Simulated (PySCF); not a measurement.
How do the members of this family differ from one of them?

PySCF, CAM-B3LYP/def2-SVPD, density fitting, gas phase; each molecule at its own PBE0-D3(BJ)/def2-SVP geometry, one conformer. Singlet excitations by full TDDFT with frozen cores, triplets by Tamm–Dancoff TDDFT and ionisation energies by ΔSCF, from the lowest of the holes tried. 

Torsions of the conformers computed, which needn't be the lowest (atom-mapped SMILES):
- `[CH3:1][B:2]([CH3:3])[CH2:4][O+:5]([CH3:6])[AlH3-:7]`: C1–B2–C4–O5 -175°, B2–C4–O5–C6 -82°
- `[CH3:1][O+:2]([AlH3-:3])[CH2:4][B:5]([Cl:6])[Cl:7]`: C1–O2–C4–B5 -81°, O2–C4–B5–Cl6 176°
- `[CH3:1][O+:2]([AlH3-:3])[CH2:4][CH:5]1[CH2:6][CH2:7][CH2:8]1`: C1–O2–C4–C5 -73°, O2–C4–C5–C6 79°
- `[CH3:1][O+:2]([AlH3-:3])[CH2:4][O:5][SiH3:6]`: C1–O2–C4–O5 66°, O2–C4–O5–Si6 81°
- `[CH3:1][O+:2]([AlH3-:3])[CH2:4][CH:5]([F:6])[F:7]`: C1–O2–C4–C5 86°, O2–C4–C5–F6 -67°
- `[CH3:1][CH:2]([CH3:3])[O:4][CH2:5][O+:6]([CH3:7])[AlH3-:8]`: C1–C2–O4–C5 -81°, C2–O4–C5–O6 -77°, O4–C5–O6–C7 -63°
- `[CH3:1][O+:2]([AlH3-:3])[CH2:4][O:5][CH:6]=[O:7]`: C1–O2–C4–O5 -79°, O2–C4–O5–C6 96°, C4–O5–C6–O7 -2°
- `[CH3:1][CH:2]([CH3:3])[CH2:4][O+:5]([CH3:6])[AlH3-:7]`: C1–C2–C4–O5 57°, C2–C4–O5–C6 -111°

Reference: `CB(C)C[O+](C)[AlH3-]`, with HOMO energy -8.59 eV, LUMO energy 0.24 eV, lowest singlet excitation 6.10 eV, lowest triplet excitation 5.71 eV, mean polarisability 99.9 au, dipole moment 5.47 D and vertical ionisation energy 9.52 eV.

Changes against it:

| molecule | Δ HOMO energy (eV) | Δ LUMO energy (eV) | Δ lowest singlet excitation (eV) | Δ lowest triplet excitation (eV) | Δ mean polarisability (au) | Δ dipole moment (D) | Δ vertical ionisation energy (eV) |
| --- | --- | --- | --- | --- | --- | --- | --- |
| C[O+]([AlH3-])CC(F)F | -0.41 | +0.56 | +0.45 | +0.37 | -23.9 | -2.08 | +0.50 |
| CC(C)OC[O+](C)[AlH3-] | -0.13 | +0.64 | +0.51 | +0.44 | +3.5 | -1.46 | +0.15 |
| C[O+]([AlH3-])COC=O | -0.32 | -0.07 | -0.25 | -0.42 | -19.8 | -1.84 | +0.44 |
| CC(C)C[O+](C)[AlH3-] | -0.05 | +0.61 | +0.53 | +0.46 | -1.1 | -0.24 | +0.06 |

Rows whose labels were lost:

| row | Δ HOMO energy (eV) | Δ LUMO energy (eV) | Δ lowest singlet excitation (eV) | Δ lowest triplet excitation (eV) | Δ mean polarisability (au) | Δ dipole moment (D) | Δ vertical ionisation energy (eV) |
| --- | --- | --- | --- | --- | --- | --- | --- |
| P | -0.16 | -1.09 | -0.51 | -0.35 | +0.9 | -0.68 | +0.20 |
| Q | -0.07 | +0.66 | +0.52 | +0.44 | +6.3 | -0.05 | +0.09 |
| R | -0.21 | +0.47 | +0.44 | +0.38 | -7.8 | -1.51 | +0.24 |

Question: Which row belongs to which of `C[O+]([AlH3-])CB(Cl)Cl`, `C[O+]([AlH3-])CC1CCC1` and `C[O+]([AlH3-])CO[SiH3]`?

Answer: P = `C[O+]([AlH3-])CB(Cl)Cl`, Q = `C[O+]([AlH3-])CC1CCC1` and R = `C[O+]([AlH3-])CO[SiH3]`. P and Q are told apart most clearly by the LUMO energy (-1.09 against +0.66 eV); P and R are told apart most clearly by the LUMO energy (-1.09 against +0.47 eV); Q and R are told apart most clearly by the mean polarisability (+6.3 against -7.8 au); Q comes close to the labelled row of `CC(C)C[O+](C)[AlH3-]` in every column.

Question: Which row has the smallest HOMO–LUMO gap and which the largest, and does the HOMO or the LUMO shift more there?

Answer: Smallest, counted from the reference: P, -0.93 eV (HOMO -0.16, LUMO -1.09), the larger shift being that of the LUMO. Largest: `C[O+]([AlH3-])CC(F)F`, +0.97 eV (HOMO -0.41, LUMO +0.56), the larger shift being that of the LUMO.

Cost: 8 timed runs behind this (TDDFT CAM-B3LYP/def2-SVPD; inputs of 15 to 23 atoms) took 2.7 to 11 min of wall time each (median 4.4 min), on one thread of various AMD EPYC and Arm Neoverse processors (where recorded). Some hosts were shared with other jobs.
